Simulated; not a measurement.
Consider the redistribution: `CSB[SiH2]O` + `CN([SiH3])[SiH2]O` → `CSB[SiH3]` + `CN([SiH2]O)[SiH2]O`.

Computed with an electronic-structure code on PBE0-D4/def2-TZVP structures; ΔE is electronic, products minus reactants. CBS: MP2 limit from def2 TZ/QZ plus the TZ coupled-cluster correction, frozen cores. DFT in def2-TZVPP. Each species was taken in one conformer, which may not be the lowest.

`CSB[SiH2]O`:

Cartesian coordinates in Å:
```
C 0.922 1.105 -2.150
S 0.361 -0.255 -1.096
B 0.003 0.418 0.477
Si -0.707 -0.828 1.882
O -0.815 -2.407 1.392
H 1.908 0.859 -2.545
H 0.972 2.024 -1.570
H 0.225 1.224 -2.979
H 0.167 1.588 0.670
H 0.179 -0.846 3.076
H -2.041 -0.316 2.324
H -1.174 -2.566 0.519
```

`CN([SiH3])[SiH2]O`:

Cartesian coordinates in Å:
```
C -1.363 0.129 0.763
N -0.048 -0.189 0.213
Si 1.273 -0.146 1.330
Si 0.133 -0.379 -1.486
O 0.364 1.007 -2.347
H -2.152 -0.149 0.059
H -1.474 1.195 0.990
H -1.546 -0.429 1.688
H 1.024 -1.106 2.441
H 2.515 -0.506 0.603
H 1.428 1.203 1.944
H 1.353 -1.173 -1.738
H -1.116 -1.036 -1.961
H -0.390 1.578 -2.498
```

`CSB[SiH3]`:

```xyz
11

C     2.319   -0.638    0.190
S     0.771   -0.050    0.922
B    -0.397    0.045   -0.373
Si   -2.253    0.669    0.075
H     2.607   -1.571    0.674
H     3.096    0.106    0.361
H     2.186   -0.799   -0.878
H    -0.072   -0.259   -1.483
H    -3.246   -0.381   -0.290
H    -2.425    0.990    1.518
H    -2.585    1.889   -0.716
```

`CN([SiH2]O)[SiH2]O`:

Z-matrix (Å, degrees):
```
C
N 1 1.461
H 1 1.095 2 110.7
H 1 1.095 2 112.2 3 120.5
H 1 1.093 2 110.8 3 -119.1
Si 2 1.734 1 116.6 3 -42.1
Si 2 1.710 1 120.5 3 137.8
O 6 1.638 2 108.7 1 169.0
H 6 1.485 2 113.1 1 -73.2
H 6 1.490 2 106.6 1 45.9
O 7 1.662 2 107.6 1 -130.2
H 7 1.487 2 106.9 1 -10.1
H 7 1.489 2 114.8 1 111.4
H 8 0.965 6 114.3 2 -37.5
H 11 0.960 7 115.8 2 -156.9
```

Q: Is it downhill or uphill in electronic energy at CCSD(T)/CBS, and by how much? (Best estimate.)

A: Computed: Downhill: ΔE = -24.7 kJ/mol.

Q: What do these levels give: r2SCAN, HF/def2-TZVPP, CCSD(T)/def2-TZVPP, HF/def2-QZVPP, MP2/def2-QZVPP, CCSD/CBS(def2)? (Best estimate.)

A: the program gave: r2SCAN -26.7, HF/def2-TZVPP -20.2, CCSD(T)/def2-TZVPP -25.9, HF/def2-QZVPP -19.7, MP2/def2-QZVPP -24.0, CCSD/CBS(def2) -23.9 kJ/mol.

Largest T1 diagnostic among the species: 0.015.

In def2-TZVPP, CCSD(T) changes the Hartree–Fock value by −5.7 kJ/mol (the triples alone add −0.9 kJ/mol) and MP2 changes it by −4.6 kJ/mol.

Wall times of runs on species here (11 to 15 atoms): PBE0-D4/def2-TZVPP single point (4 runs), 4.5 to 10 s each on 2 to 4 threads, plus one NVIDIA H100 GPU for 2 of the runs; MP2/def2-QZVPP single point (4 runs), 12 to 31 s each on 2 to 4 threads, plus one NVIDIA H100 GPU for 2 of the runs; CCSD(T)/def2-TZVPP single point (4 runs), 11 s to 8.9 min each on 2 to 4 threads, plus one NVIDIA H100 GPU for 2 of the runs; PBE0-D4/def2-TZVP relaxation (4 runs), 64 s to 1.9 min each on 2 to 4 threads, plus one NVIDIA H100 GPU for 2 of the runs; PBE0-D4/def2-TZVP vibrational analysis (2 runs), 2.5 to 3.2 min each on 2 to 4 threads. They ran on AMD EPYC 7R13 or Arm Neoverse V2. The hosts and some GPUs were shared, so the times are rough. The program was a development build.
